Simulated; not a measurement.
The multiplicity was assumed; other spin states weren't computed.

C12H30CoN8 (charge +3) with the pieces (SMILES) C1CNCN2CNCCNCN(CN1)CNCCNC2 (charge 3, multiplicity 1)

Computed with r2SCAN-D4/def2-SVP // PBE-D3(BJ)/def2-SVP.

```yaml
HOMO: -16.59 eV
LUMO: -13.81 eV
HOMO–LUMO gap: 2.78 eV
charge on the central atom (Mulliken): 0.44 e
total_energy: -2293.9184 Ha
cost: around 11 core-minutes (rough)
```

```xyz
51

Co    -0.0004     0.0004    -0.0001
N     -2.9467     0.1045    -0.2010
C     -2.5488     0.8930    -1.3218
N     -1.0230     1.0608    -1.3893
C     -0.5783     2.4855    -1.2882
C      0.9158     2.4918    -1.0578
N      1.2034     1.6238     0.1262
C      2.6954     1.2980     0.2943
N      2.9461    -0.1038     0.2010
C      2.5480    -0.8845     1.3273
N      1.0208    -0.9108     1.4927
C      0.5539    -0.3194     2.7850
C     -0.9429    -0.1266     2.6950
N     -1.2316     0.6698     1.4621
C     -2.7203     0.6860     1.0824
C      2.7190    -0.6940    -1.0783
N      1.2199    -0.8345    -1.3843
C      0.7836    -2.2528    -1.5730
C     -0.7279    -2.2806    -1.5610
N     -1.1913    -1.6085    -0.3074
C     -2.6957    -1.2966    -0.3038
H     -2.8914     0.4172    -2.2612
H     -3.0039     1.9016    -1.2637
H     -0.7316     0.7261    -2.3222
H     -1.1165     2.9629    -0.4421
H     -0.8561     3.0570    -2.1995
H      1.3032     3.5214    -0.9023
H      1.4589     2.0814    -1.9353
H      0.9242     2.1629     0.9620
H      3.0288     1.6780     1.2795
H      3.2575     1.8427    -0.4900
H      2.9064    -1.9259     1.2126
H      2.9881    -0.4719     2.2567
H      0.7439    -1.9059     1.5067
H      0.8340    -0.9651     3.6447
H      1.0748     0.6495     2.9373
H     -1.4690    -1.1014     2.6153
H     -1.3477     0.3757     3.5996
H     -0.9720     1.6469     1.6743
H     -3.2804     0.1307     1.8607
H     -3.0733     1.7355     1.0909
H      3.1822    -0.0735    -1.8698
H      3.1758    -1.7025    -1.1236
H      1.0574    -0.3536    -2.2841
H      1.1948    -2.6759    -2.5145
H      1.2029    -2.8630    -0.7452
H     -1.1205    -3.3178    -1.6275
H     -1.1461    -1.7304    -2.4304
H     -1.0280    -2.2767     0.4632
H     -3.1330    -1.6983    -1.2392
H     -3.1622    -1.8290     0.5478
```
Charge +3, spin multiplicity 1.
